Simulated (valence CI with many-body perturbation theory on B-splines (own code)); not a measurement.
**Energy levels of Db⁹⁰⁺**

Computed by relativistic CI+MBPT: five valence electrons over a frozen Dirac-Fock core [Ne], a basis of 11 s, 11 p, 10 d, 8 f, 5 g, 2 h functions for each j, with the one-electron correlation potential Σ1 (screened to all orders), the two-electron term Σ2, the three-electron term Σ3, Breit, model QED; selected single and double excitations, second order for the rest, scaled by the run's own slope (own B-spline code, finite nucleus).

The last digits are not significant, and no measured levels were compared; by estimate large intervals hold to a few tenths of a per cent, small ones and those within an open d or f shell to about a per cent. Among the levels kept, up to 3800 cm⁻¹ of a level comes from second order outside the variational space, and about a tenth of that is noise between levels of different J, which matters for small intervals.

Levels 1 to 45 of 177, with energies above the lowest level, (3s^2 3p1/2^2 3p3/2) J=3/2. "Leading %" is the weight of the configuration and term that name the level; weights of strongly mixed levels are sums over their largest components and can fall short. In the jj column 3d3/2^4 stands for four electrons in 3d with j = 3/2. Lifetimes count E1, E2, E3, M1 and M2 decay at the calculated energies, and are blank where another channel may lead or the interval is too uncertain; long ones can be off by a factor of two.

```
No.  Configuration  Term    J  E (eV)  Leading %      g  Lifetime                      Leading jj
  1        3s2 3p3   2P°  3/2     0.0         50  1.309                3s^2 3p1/2^2 3p3/2 (100 %)
  2     3s2 3p2 3d    2D  3/2   363.1         44  0.767   33.9 ps      3s^2 3p1/2^2 3d3/2 (100 %)
  3     3s2 3p2 3d    2D  5/2   791.2         37  1.174    488 fs      3s^2 3p1/2^2 3d5/2 (100 %)
  4        3s2 3p3   4S°  3/2  2053.9         55  1.441   13.4 ps      3s^2 3p1/2 3p3/2^2 (100 %)
  5        3s2 3p3   2D°  5/2  2069.6        100  1.168   20.5 ps      3s^2 3p1/2 3p3/2^2 (100 %)
  6        3s2 3p3   2P°  1/2  2095.0        100  0.621   21.6 ps      3s^2 3p1/2 3p3/2^2 (100 %)
  7         3s 3p4    4P  5/2  2368.4         62  1.413    123 fs       3s 3p1/2^2 3p3/2^2 (92 %)
  8     3s2 3p2 3d    4F  3/2  2398.3         24  1.068    148 fs   3s^2 3p1/2 3p3/2 3d3/2 (64 %)
  9     3s2 3p2 3d    4F  5/2  2409.3         47  0.957   14.0 ps   3s^2 3p1/2 3p3/2 3d3/2 (97 %)
 10     3s2 3p2 3d    4D  1/2  2411.0         38  1.046    127 fs   3s^2 3p1/2 3p3/2 3d3/2 (58 %)
 11     3s2 3p2 3d    4D  1/2  2419.1         42  1.076    346 fs   3s^2 3p1/2 3p3/2 3d3/2 (65 %)
 12     3s2 3p2 3d    4D  3/2  2421.3         23  0.946    106 fs   3s^2 3p1/2 3p3/2 3d3/2 (75 %)
 13     3s2 3p2 3d    2G  7/2  2426.3         58  0.985   86.6 ps  3s^2 3p1/2 3p3/2 3d3/2 (100 %)
 14     3s2 3p2 3d    2D  5/2  2480.5         37  1.123   11.6 fs   3s^2 3p1/2 3p3/2 3d3/2 (95 %)
 15     3s2 3p2 3d    2P  1/2  2504.9         31  1.665   7.67 fs   3s^2 3p1/2 3p3/2 3d3/2 (77 %)
 16     3s2 3p2 3d    2D  3/2  2512.9         22  1.182   5.09 fs   3s^2 3p1/2 3p3/2 3d3/2 (61 %)
 17      3s 3p3 3d   4D°  5/2  2726.4         28  1.212   2.77 ps   3s 3p1/2^2 3p3/2 3d3/2 (97 %)
 18      3s 3p3 3d   4D°  3/2  2728.8         29  1.177    568 fs   3s 3p1/2^2 3p3/2 3d3/2 (96 %)
 19      3s 3p3 3d   4P°  1/2  2734.4         47  2.214   2.69 ps   3s 3p1/2^2 3p3/2 3d3/2 (99 %)
 20      3s 3p3 3d   2F°  7/2  2744.5         28  1.185   3.77 ps   3s 3p1/2^2 3p3/2 3d3/2 (99 %)
 21      3s 3p3 3d   2D°  3/2  2766.8         19  1.012    104 fs   3s 3p1/2^2 3p3/2 3d3/2 (79 %)
 22     3s2 3p 3d2   4G°  5/2  2768.3         32  0.789    204 fs       3s^2 3p1/2 3d3/2^2 (64 %)
 23      3s 3p3 3d   4D°  1/2  2787.5         36  0.533   40.4 fs   3s 3p1/2^2 3p3/2 3d3/2 (77 %)
 24      3s 3p3 3d   2F°  5/2  2812.0         20  0.865   10.1 fs   3s 3p1/2^2 3p3/2 3d3/2 (66 %)
 25     3s2 3p2 3d    4D  7/2  2815.9         48  1.288   20.3 ps  3s^2 3p1/2 3p3/2 3d5/2 (100 %)
 26     3s2 3p2 3d    2G  9/2  2833.8         66  1.157    214 ps  3s^2 3p1/2 3p3/2 3d5/2 (100 %)
 27     3s2 3p2 3d    2P  3/2  2837.9         48  1.298    579 fs   3s^2 3p1/2 3p3/2 3d5/2 (99 %)
 28     3s2 3p2 3d    2F  5/2  2843.3         41  1.083    676 fs  3s^2 3p1/2 3p3/2 3d5/2 (100 %)
 29     3s2 3p2 3d    4P  5/2  2866.3         41  1.283    242 fs   3s^2 3p1/2 3p3/2 3d5/2 (99 %)
 30     3s2 3p2 3d    2F  7/2  2873.0         70  1.121    286 fs  3s^2 3p1/2 3p3/2 3d5/2 (100 %)
 31     3s2 3p 3d2   2P°  1/2  2873.2         39  0.621   7.96 fs       3s^2 3p1/2 3d3/2^2 (77 %)
 32     3s2 3p 3d2   2D°  3/2  2883.2         33  0.805   5.19 fs       3s^2 3p1/2 3d3/2^2 (76 %)
 33     3s2 3p2 3d    2D  3/2  2887.4         59  0.924    403 fs  3s^2 3p1/2 3p3/2 3d5/2 (100 %)
 34     3s2 3p2 3d    2P  1/2  2890.8         54  1.214    318 fs   3s^2 3p1/2 3p3/2 3d5/2 (99 %)
 35     3s 3p2 3d2    4F  3/2  3101.3         44  0.500   5.09 ps      3s 3p1/2^2 3d3/2^2 (100 %)
 36     3s 3p2 3d2    4F  5/2  3117.9         22  1.018   3.62 ps       3s 3p1/2^2 3d3/2^2 (99 %)
 37      3s 3p3 3d   4F°  9/2  3129.5         51  1.309   9.48 ps   3s 3p1/2^2 3p3/2 3d5/2 (99 %)
 38     3s 3p2 3d2    4P  1/2  3153.0         42  2.064   4.32 ps       3s 3p1/2^2 3d3/2^2 (99 %)
 39      3s 3p3 3d   2D°  5/2  3158.5         29  1.337    135 fs   3s 3p1/2^2 3p3/2 3d5/2 (96 %)
 40      3s 3p3 3d   4D°  7/2  3169.0         33  1.255    306 fs   3s 3p1/2^2 3p3/2 3d5/2 (94 %)
 41      3s 3p3 3d   2D°  3/2  3176.4         35  1.097    167 fs   3s 3p1/2^2 3p3/2 3d5/2 (93 %)
 42      3s 3p3 3d   2F°  7/2  3187.7         24  1.143   48.1 fs   3s 3p1/2^2 3p3/2 3d5/2 (75 %)
 43     3s2 3p 3d2   4F°  5/2  3201.1         26  1.077    301 fs   3s^2 3p1/2 3d3/2 3d5/2 (74 %)
 44     3s2 3p 3d2   4G°  7/2  3203.1         44  1.022    209 fs   3s^2 3p1/2 3d3/2 3d5/2 (90 %)
 45      3s 3p3 3d   2P°  1/2  3210.4         32  0.923    392 fs   3s 3p1/2^2 3p3/2 3d5/2 (81 %)
```

The ionisation energy to 3s2 3p2 3P_0 of the next ion comes out as 13882 eV (NIST: 13900 ± 300 eV (theoretical)). All 177 levels together are meant to be complete up to 5483.6 eV.

Timing: the run behind this took 2 min (wall time) on one thread of Arm Neoverse V2. The host was shared with other jobs, which can slow a run.
